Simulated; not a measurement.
CH9NOSi2 can be A, `CO[SiH2][SiH2]N`, or B, `CN([SiH3])[SiH2]O`.

Isolated molecules relaxed with PBE0-D4/def2-TZVP; ΔE leaves out vibrations. CBS: MP2 limit from def2 TZ/QZ plus the TZ coupled-cluster correction, frozen cores. Functionals use def2-TZVPP. B3LYP here is the variant with VWN-RPA as its local correlation; programs differ in this. One conformer a species, not always the lowest.

Task: Which is lower in electronic energy at CCSD(T)/CBS, and by how much? (Estimate.)

Result: Computed: B, by 24.8 kcal/mol.

Task: Give E(B) − E(A) in kcal/mol with B3LYP-D4, r2SCAN-D4, CCSD/def2-TZVPP, B2PLYP, MP2/def2-TZVPP, PBE-D4, PBE0-D4. (Estimate.)

Result: Computed: B3LYP-D4 -22.6, r2SCAN-D4 -22.3, CCSD/def2-TZVPP -24.7, B2PLYP -23.9, MP2/def2-TZVPP -27.5, PBE-D4 -19.4, PBE0-D4 -21.0. None reverses the order clearly.

Largest T1 diagnostic: 0.011.

The D4 term adds −1.0 kcal/mol with B3LYP and −0.4 kcal/mol with PBE0; it sums over pairs of atoms, weighted by their polarisabilities, and B3LYP, whose exchange is more repulsive, gets the larger term. From PBE to PBE0 (25 % exact exchange), in def2-TZVPP and without D4, E(B) − E(A) moves by −1.7 kcal/mol.

Wall-clock times of runs on species here: CCSD(T)/def2-TZVPP single point (2 runs), 11 s to 6.6 min each. They ran on 2 to 4 threads of AMD EPYC 7R13 or Intel Xeon Platinum 8488C, plus one NVIDIA H100 GPU for one of the runs. Shared hosts and GPUs; development build.
